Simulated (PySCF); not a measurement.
# Finite-field polarisability of Ge²⁺ (germanium, charge +2)

[Ar] 3d10 4s2, closed-shell 1S. Calculation: PySCF 2.14, in aug-cc-pVQZ-PP with one added diffuse shell each of s, p, d, f, g type with ECP10MDF (8s7p6d4f3g, 114 functions); a scalar-relativistic core potential. Frozen: 3s2 3p6 3d10. Energy changes in a uniform field (μhartree):

```json
{"axis": "x", "F (au)": "0.0041", "HF": "-100.567", "MP2": "-98.060", "CCSD": "-96.272", "CCSD(T)": "-96.272"}
{"axis": "x", "F (au)": "0.0082", "HF": "-402.291", "MP2": "-392.266", "CCSD": "-385.116", "CCSD(T)": "-385.116"}
```

Problem. Derive α along x at CCSD(T) from the two fields.

Solution. With ΔE = −αF²/2 − γF⁴/24, α = −(16 ΔE(F) − ΔE(2F))/(6F²) = 11.45 bohr³.

Problem. And the mean polarisability at each level?

Solution. HF 11.96, MP2 11.67, CCSD 11.45, CCSD(T) 11.45 bohr³.

The same two fields give the second hyperpolarisability, to two digits from the fit; its basis error is larger: HF 170, MP2 190, CCSD 210, CCSD(T) 210 au.
